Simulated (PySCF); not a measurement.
Isomers of C5H8O2S, one GFN2-xTB conformer each. Single-point energies are computed at PBE0/pcSseg-1 (PySCF, gas phase, no added dispersion term), electronic only.

| SMILES | GFN2-xTB relative energy (kcal/mol) |
| --- | --- |
| CC1=CCCS1(=O)=O | 0.0 |
| CC1=CS(=O)(=O)CC1 | 0.8 |
| CC#CCS(C)(=O)=O | 31.2 |

Conformers: `[CH3:1][C:2]1=[CH:3][CH2:4][CH2:5][S:6]1(=[O:7])=[O:8]` with C2–C3–C4–C5 -14°, C3–C4–C5–S6 20°, C4–C5–S6–O7 96°, C1–C2–S6–C5 -170°; `[CH3:1][C:2]1=[CH:3][S:4](=[O:5])(=[O:6])[CH2:7][CH2:8]1` with C2–C3–S4–O5 -128°, C3–S4–C7–C8 22°, S4–C7–C8–C2 -25°, C1–C2–C8–C7 -164°; `[CH3:1][C:2]#[C:3][CH2:4][S:5]([CH3:6])(=[O:7])=[O:8]` with C3–C4–S5–C6 56°.

**Question.** What does PBE0/pcSseg-1 give for the same structures?

**Answer.** 
| SMILES | PBE0/pcSseg-1 E (Eh) | PBE0/pcSseg-1 (kcal/mol) | GFN2-xTB (kcal/mol) | point group |
| --- | --- | --- | --- | --- |
| CC1=CCCS1(=O)=O | -743.32181 | 0.0 | 0.0 | C1 |
| CC1=CS(=O)(=O)CC1 | -743.32045 | 0.9 | 0.8 | C1 |
| CC#CCS(C)(=O)=O | -743.26943 | 32.9 | 31.2 | C1 |

Both levels put the same isomer lowest; measured from each level's own lowest isomer, the values differ by up to 1.7 kcal/mol (CC#CCS(C)(=O)=O: 31.2 against 32.9). As drawn, the lowest has a C=C bond outside aromatic rings, which the highest lacks; the highest has a C≡C bond, which the lowest lacks. Neighbours under 2.5 kcal/mol apart (CC1=CCCS1(=O)=O and CC1=CS(=O)(=O)CC1) can change places with a better method, another conformer or zero-point energy.

**Question.** Which frontier levels, dipoles and rotational constants go with these structures?

**Answer.** 
| SMILES | HOMO (eV, PBE0/pcSseg-1) | LUMO (eV) | dipole (D) | A, B, C (MHz) |
| --- | --- | --- | --- | --- |
| CC1=CCCS1(=O)=O | -7.81 | -0.49 | 5.08 | 2222, 2101, 1398 |
| CC1=CS(=O)(=O)CC1 | -7.82 | -0.64 | 5.99 | 3539, 1327, 1212 |
| CC#CCS(C)(=O)=O | -7.64 | 0.28 | 5.16 | 3753, 935.4, 905.6 |

Cost: 3 timed runs behind this (PBE0/pcSseg-1 NMR shielding; inputs of 16 atoms) took 26 to 32 s of wall time each, on one thread of Arm Neoverse V1 or Arm Neoverse V2. The hosts were shared with other jobs, which can slow a run.
